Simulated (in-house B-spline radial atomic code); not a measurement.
What moves the levels of No II (No+) ([Rn] 5f14 7s1)? Computed with an all-electron radial atomic-structure program (B-spline basis): Dirac-Hartree-Fock, average of configuration, Fermi nucleus of rms radius 5.89892 fm.

Baseline run (computed): total energy -36740.5974 hartree, 1s1/2 at -5526.937 hartree, 7s1/2 at -11.919 eV with <r> = 3.607 bohr.

Scaling the speed of light c (a factor of 100 is close to the non-relativistic limit):

```tsv
c/c0	ΔE (hartree)	7s1/2 level (eV)	7s1/2 <r> (bohr)
0.9	-1490	-13.0186	3.338
0.98	-237.01	-12.0804	3.564
1.02	214.99	-11.7777	3.647
2	3188.1	-10.1676	4.196
100	3953	-9.83565	4.336
```

Changing the nucleus:

```csv
nucleus,ΔE (eV)
Gaussian nucleus of rms radius 5.89892 fm,-15
uniform spherical nucleus of rms radius 5.89892 fm,2.93
Gaussian nucleus of rms radius 0.01 fm,-1420
Fermi nucleus of rms radius 5.7809 fm,-37
Fermi nucleus of rms radius 6.0169 fm,37.2
```

A larger nucleus binds the electrons less, roughly as the density at the nucleus times the change of the nuclear <r²>. At equal rms radius the shape enters only through higher moments. A radius of 0.01 fm is nearly a point.

Q: The nuclear charge is raised by 0.1. What does the Hellmann-Feynman theorem predict for the energy, and what is found?

A: dE/dZ ≈ -Σ<1/r>, which is -957.372 at the start and -959.221 at the end; their mean times 0.1 is -95.83 hartree, and the two runs differ by -95.794 hartree. The gap comes from the finite nucleus, inside which the potential is weaker than 1/r.

Timing: 12 timed runs behind this took 1.3 to 4.2 s of wall time each (median 1.9 s), on one thread (processor not recorded).
